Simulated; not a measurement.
All-electron atom: Md5+ in [Rn] 5f10 (the NIST ground configuration). Method: scalar-relativistic Kohn-Sham, PBE, spin-unpolarised, spherical densities, finite nucleus; Fermi nuclear charge, rms radius 5.89 fm (estimated from 0.836 A^(1/3) + 0.57 fm); computed with a radial shooting solver on a logarithmic mesh with Libxc functionals.

Unscreened Slater integrals over Kohn-Sham orbitals (hartree).

F0(5f,5f): 0.93536
F2(5f,5f): 0.47170
F4(5f,5f): 0.31089
F6(5f,5f): 0.22940
F0(5f,6p): 0.71414
F2(5f,6p): 0.30768
G2(5f,6p): 0.17968
G4(5f,6p): 0.13724
F0(5f,6s): 0.82124
G3(5f,6s): 0.24197
F0(5f,5d): 1.0567
F2(5f,5d): 0.51997
F4(5f,5d): 0.34127
G1(5f,5d): 0.63267
G3(5f,5d): 0.39388
G5(5f,5d): 0.28234
F0(6p,6p): 0.62302
F2(6p,6p): 0.34363
F0(6p,6s): 0.67752
G1(6p,6s): 0.41817
F0(6p,5d): 0.75606
F2(6p,5d): 0.25564
G1(6p,5d): 0.071896
G3(6p,5d): 0.069962
F0(6s,6s): 0.75859
F0(6s,5d): 0.88941
G2(6s,5d): 0.15394
F0(5d,5d): 1.2411
F2(5d,5d): 0.65637
F4(5d,5d): 0.44864

Derived for the open shells (J is the average intra-shell exchange parameter used in DFT+U). 5f: F4/F2 = 0.659, F6/F2 = 0.486, J = (286 F2 + 195 F4 + 250 F6)/6435 = 0.03930 hartree.

Cost: the run behind this took 0.13 s on one thread (processor not recorded).
